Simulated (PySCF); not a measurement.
A GIAO shielding run with PySCF 2.14.0 with density-fitted response routines (density fitting, non-relativistic, gas phase) on SMILES C#C[Si@@H]1[SiH2][SiH2]C[Si@H]1O, C3H10OSi4:

```
$ OMP_NUM_THREADS=1 python probes_run.py task.json out

{"job": {"kind": "nmr", "xc": "PBE0", "basis": "pcSseg-1"}, "charge": 0, "multiplicity": 1}
C      2.609073     2.318877     1.395697
C      2.079496     1.692949     0.514716
Si     1.216375     0.740751    -0.821517
Si    -0.917415     1.644779    -1.196671
Si    -2.259307    -0.013376    -0.270451
C     -1.198330    -1.604390    -0.368684
Si     0.681370    -1.380443    -0.054516
O      1.550219    -2.375263    -1.019355
H      3.081281     2.862914     2.163497
H      2.174074     0.802704    -1.942485
H     -1.211141     1.882548    -2.620193
H     -1.133698     2.963783    -0.587375
H     -3.554452    -0.307563    -0.903945
H     -2.564437     0.224048     1.149613
H     -1.323418    -2.022517    -1.370552
H     -1.609759    -2.350262     0.311091
H      0.932205    -1.750836     1.346857
H      1.439105    -3.322385    -1.002144
```

Hardware: 1 thread of an Intel Xeon, shared host. The job also computes population analyses, field gradients, ring-centre shieldings.

Q: How large is the calculation?

A: 92 electrons, 214 basis functions and 1206 auxiliary functions.

Q: How long does it take, and how much memory does it need?

A: 2.1 min of wall time, with 15 SCF cycles and 5 response iterations; peak memory 1 GiB. Times on a shared host scatter by some tens of per cent.
